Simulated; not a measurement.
Relaxation of SiO(OH)2 (start shape: trigonal pyramidal; pre-relaxed with PBE/def2-TZVP). Method: frozen-core MP2/def2-TZVP, restricted.

Input:
```yaml
crystal:
  periodic: [false, false, false]
  atoms:
    - { symbol: Si, position_ang: [0.262457, 0.0, 0.043591] }
    - { symbol: O, position_ang: [1.772883, 0.0, 0.294966] }
    - { symbol: O, position_ang: [-0.737718, 1.281018, -0.12287] }
    - { symbol: H, position_ang: [-0.280052, 2.135581, -0.046408] }
    - { symbol: O, position_ang: [-0.737718, -1.281018, -0.12287] }
    - { symbol: H, position_ang: [-0.280052, -2.135581, -0.046408] }
basis:
  gaussian: { orbitals: def2-TZVP }
correlation:
  method: mp2
scf:
  omitted_lower_state_checks: [cluster_reference, increment]
magnetization:
  spin_polarized: false
relax:
  f_tol: 0.004
  max_steps: 150
  escape_saddle: false
```

Output:

```
[...]
mean field evaluation 16: about -14011.5362 eV, gradient 9.8e-6 eV
mean field -14011.53622928 eV, -514.9144590657 hartree, gradient 9.8e-6 eV, S^2 0.000000; 0 other end points of the search recorded, 0 dependent functions left out
8 core orbitals not correlated
reference -14011.53622928 eV, -514.9144590657 hartree; 12, 12 occupied and 122, 122 virtual orbitals, 1019 factors
densities: 0.49 GiB planned
second order -22.37245959 eV of doubles, -0.00000000 eV of singles
the calculation of the forces begins
relax step   1: F+E_penalty+E_count = -14033.90868887 eV  Δ(F+E_penalty+E_count) = +0.000e0 eV  max|allowed force component| = 4.362e-1 eV/Å  Δτ_max = 0.0000 Å  (64 SCF iters, accepted)
these checks for a lower state are left out or cut short: starts, cluster_reference, orbital_swaps, neighbouring_geometries, increment
integrals: 0.13 GiB planned
1019 factors; integrals over basis functions are off by at most 2.4e-4 eV
mean field: 0.47 GiB planned
mean field -14011.57555160 eV, -514.9159041344 hartree, gradient 2.9e-6 eV, S^2 0.000000; 0 other end points of the search recorded, 0 dependent functions left out
8 core orbitals not correlated
reference -14011.57555160 eV, -514.9159041344 hartree; 12, 12 occupied and 122, 122 virtual orbitals, 1019 factors
densities: 0.49 GiB planned
second order -22.34022641 eV of doubles, -0.00000000 eV of singles
the calculation of the forces begins
mean field evaluation 32: about -14011.5756 eV, gradient 2.9e-6 eV
relax step   2: F+E_penalty+E_count = -14033.91577802 eV  Δ(F+E_penalty+E_count) = -7.089e-3 eV  max|allowed force component| = 2.323e-1 eV/Å  Δτ_max = 0.0087 Å  (63 SCF iters, accepted)
these checks for a lower state are left out or cut short: starts, cluster_reference, orbital_swaps, neighbouring_geometries, increment
integrals: 0.13 GiB planned
1019 factors; integrals over basis functions are off by at most 2.4e-4 eV
mean field: 0.46 GiB planned
mean field -14011.60750604 eV, -514.9170784384 hartree, gradient 2.8e-6 eV, S^2 0.000000; 0 other end points of the search recorded, 0 dependent functions left out
8 core orbitals not correlated
reference -14011.60750604 eV, -514.9170784384 hartree; 12, 12 occupied and 122, 122 virtual orbitals, 1019 factors
densities: 0.48 GiB planned
second order -22.31074043 eV of doubles, -0.00000000 eV of singles
the calculation of the forces begins
relax step   3: F+E_penalty+E_count = -14033.91824648 eV  Δ(F+E_penalty+E_count) = -2.468e-3 eV  max|allowed force component| = 5.948e-2 eV/Å  Δτ_max = 0.0059 Å  (63 SCF iters, accepted)
these checks for a lower state are left out or cut short: starts, cluster_reference, orbital_swaps, neighbouring_geometries, increment
integrals: 0.13 GiB planned
1019 factors; integrals over basis functions are off by at most 2.4e-4 eV
mean field: 0.46 GiB planned
mean field -14011.60954430 eV, -514.9171533431 hartree, gradient 2.8e-6 eV, S^2 0.000000; 0 other end points of the search recorded, 0 dependent functions left out
8 core orbitals not correlated
reference -14011.60954430 eV, -514.9171533431 hartree; 12, 12 occupied and 122, 122 virtual orbitals, 1019 factors
densities: 0.48 GiB planned
second order -22.30885807 eV of doubles, -0.00000000 eV of singles
the calculation of the forces begins
relax step   4: F+E_penalty+E_count = -14033.91840237 eV  Δ(F+E_penalty+E_count) = -1.559e-4 eV  max|allowed force component| = 3.191e-2 eV/Å  Δτ_max = 0.0015 Å  (63 SCF iters, accepted)
these checks for a lower state are left out or cut short: starts, cluster_reference, orbital_swaps, neighbouring_geometries, increment
integrals: 0.13 GiB planned
1019 factors; integrals over basis functions are off by at most 2.4e-4 eV
mean field: 0.46 GiB planned
mean field evaluation 64: about -14011.6127 eV, gradient 8.7e-3 eV
mean field -14011.61299284 eV, -514.9172800745 hartree, gradient 2.8e-6 eV, S^2 0.000000; 0 other end points of the search recorded, 0 dependent functions left out
8 core orbitals not correlated
reference -14011.61299284 eV, -514.9172800745 hartree; 12, 12 occupied and 122, 122 virtual orbitals, 1019 factors
densities: 0.48 GiB planned
second order -22.30558091 eV of doubles, -0.00000000 eV of singles
the calculation of the forces begins
relax step   5: F+E_penalty+E_count = -14033.91857375 eV  Δ(F+E_penalty+E_count) = -1.714e-4 eV  max|allowed force component| = 5.457e-2 eV/Å  Δτ_max = 0.0060 Å  (63 SCF iters, accepted)
these checks for a lower state are left out or cut short: starts, cluster_reference, orbital_swaps, neighbouring_geometries, increment
integrals: 0.13 GiB planned
1019 factors; integrals over basis functions are off by at most 2.4e-4 eV
mean field: 0.46 GiB planned
mean field -14011.61223275 eV, -514.9172521417 hartree, gradient 2.8e-6 eV, S^2 0.000000; 0 other end points of the search recorded, 0 dependent functions left out
8 core orbitals not correlated
reference -14011.61223275 eV, -514.9172521417 hartree; 12, 12 occupied and 122, 122 virtual orbitals, 1019 factors
densities: 0.48 GiB planned
second order -22.30636207 eV of doubles, -0.00000000 eV of singles
the calculation of the forces begins
relax step   6: F+E_penalty+E_count = -14033.91859482 eV  Δ(F+E_penalty+E_count) = -2.108e-5 eV  max|allowed force component| = 1.590e-2 eV/Å  Δτ_max = 0.0008 Å  (63 SCF iters, accepted)
these checks for a lower state are left out or cut short: starts, cluster_reference, orbital_swaps, neighbouring_geometries, increment
integrals: 0.13 GiB planned
1019 factors; integrals over basis functions are off by at most 2.4e-4 eV
mean field: 0.46 GiB planned
mean field evaluation 96: about -14011.6128 eV, gradient 1.9e-6 eV
mean field -14011.61277350 eV, -514.9172720139 hartree, gradient 2.8e-6 eV, S^2 0.000000; 0 other end points of the search recorded, 0 dependent functions left out
8 core orbitals not correlated
reference -14011.61277350 eV, -514.9172720139 hartree; 12, 12 occupied and 122, 122 virtual orbitals, 1019 factors
densities: 0.48 GiB planned
second order -22.30582649 eV of doubles, -0.00000000 eV of singles
the calculation of the forces begins
relax step   7: F+E_penalty+E_count = -14033.91859999 eV  Δ(F+E_penalty+E_count) = -5.170e-6 eV  max|allowed force component| = 2.911e-4 eV/Å  Δτ_max = 0.0006 Å  (64 SCF iters, accepted)
these checks for a lower state are left out or cut short: cluster_reference, increment
integrals: 0.13 GiB planned
1019 factors; integrals over basis functions are off by at most 2.4e-4 eV
mean field: 0.46 GiB planned
mean field evaluation 128: about -14011.6128 eV, gradient 9.5e-6 eV
mean field -14011.61277350 eV, -514.9172720139 hartree, gradient 2.8e-6 eV, S^2 0.000000; 1 other end points of the search recorded, 0 dependent functions left out
8 core orbitals not correlated
reference -14011.61277350 eV, -514.9172720139 hartree; 12, 12 occupied and 122, 122 virtual orbitals, 1019 factors
densities: 0.48 GiB planned
second order -22.30582649 eV of doubles, -0.00000000 eV of singles
the calculation of the forces begins
Total energy: -14033.91859999 eV, -515.7369960181 hartree
Atom 0 at     0.261101     0.000000     0.043436 Å, force     0.000149     0.000000     0.000103 eV/Å
Atom 1 at     1.765713    -0.000000     0.293809 Å, force    -0.000121     0.000000    -0.000043 eV/Å
Atom 2 at    -0.728254     1.271740    -0.121183 Å, force     0.000054     0.000291     0.000005 eV/Å
Atom 3 at    -0.285253     2.126613    -0.047440 Å, force    -0.000068    -0.000205    -0.000035 eV/Å
Atom 4 at    -0.728254    -1.271740    -0.121183 Å, force     0.000054    -0.000291     0.000005 eV/Å
Atom 5 at    -0.285253    -2.126613    -0.047440 Å, force    -0.000068     0.000205    -0.000035 eV/Å
Dipole moment:    -0.354477     0.000000    -0.058974 e Å
Checks for a lower state left out: cluster_reference, increment
```

Vibrations at the relaxed geometry, end of the output:

```
reference -14011.61303169 eV, -514.9172815022 hartree; 12, 12 occupied and 122, 122 virtual orbitals, 1017 factors
densities: 0.48 GiB planned
second order -22.30556496 eV of doubles, -0.00000000 eV of singles
the calculation of the forces begins
Total energy: -14033.91859973 eV, -515.7369960083 hartree
Atom 0 at     0.261101     0.000000     0.043436 Å, force     0.000154     0.000000     0.000104 eV/Å
Atom 1 at     1.765713     0.000000     0.293809 Å, force    -0.000126    -0.000000    -0.000044 eV/Å
Atom 2 at    -0.728254     1.271740    -0.121182 Å, force     0.000053     0.000290     0.000005 eV/Å
Atom 3 at    -0.285253     2.126613    -0.047440 Å, force    -0.000068    -0.000205    -0.000035 eV/Å
Atom 4 at    -0.728254    -1.271740    -0.121182 Å, force     0.000053    -0.000290     0.000005 eV/Å
Atom 5 at    -0.285253    -2.126613    -0.047440 Å, force    -0.000068     0.000205    -0.000035 eV/Å
Dipole moment:    -0.354477     0.000000    -0.058974 e Å
Vibrations: 319.10 327.82 371.40 415.80 488.54 831.80 834.77 896.06 1034.28 1278.02 3847.21 3847.78 cm⁻¹, zero-point energy 0.898425 eV
Checks for a lower state left out: cluster_reference, increment
```

Outcome: the intended bonds are there, in a shape that is planar with angles of 103°, 128° and 128°; minimum. Bonds are judged by distance (1.2 times the sum of covalent radii, 1.32 for bridging hydrogen, 1.5 where pieces are held stiffly; atoms across a flat four-ring of two O, N, S or halogen bridges, and doubly bridged s-block atoms, are not joined).
